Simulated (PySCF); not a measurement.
Series: adamantane-like sesquioxide and sesquichalcogenide cages. All species are isolated molecules in the gas phase. Each species was relaxed from one start; no search for lower structures was made at this level. Multiplicities of some members were assumed. In the def2 sets, heavy atoms carry core potentials.

Method: PBE-D3(BJ)/def2-SVP // B3LYP-D3(BJ)/def2-SVP (PySCF). 

| species | HOMO (eV) | dipole moment (D) | LUMO (eV) |
|---|---|---|---|
| Sb4O6 | -6.30 | 0.00 | -2.26 |
| Bi4O6 | -5.80 | 0.00 | -2.00 |
| In4O6 | -6.07 | ___ | -5.33 |
| Ga4O6 | -6.54 | ___ | ___ |
| Al4O6 | -6.27 | 0.00 | -3.80 |
| B4O6 | -7.20 | 0.00 | ___ |
| P4O6 | ___ | 0.00 | -2.35 |
| Sb4S6 | -6.13 | 0.00 | -3.43 |
| As4Se6 | -5.89 | 0.01 | ___ |
| Sc4O6 | -4.97 | 0.00 | -1.90 |
| Y4O6 | -4.64 | ___ | ___ |

Question: Some entries are withheld; supply them.

Answer: 
- In4O6, dipole moment (D): 0.00
- Ga4O6, dipole moment (D): 0.00
- Ga4O6, LUMO (eV): -5.16
- B4O6, LUMO (eV): -4.46
- P4O6, HOMO (eV): -6.92
- As4Se6, LUMO (eV): -3.42
- Y4O6, dipole moment (D): 0.00
- Y4O6, LUMO (eV): -1.81
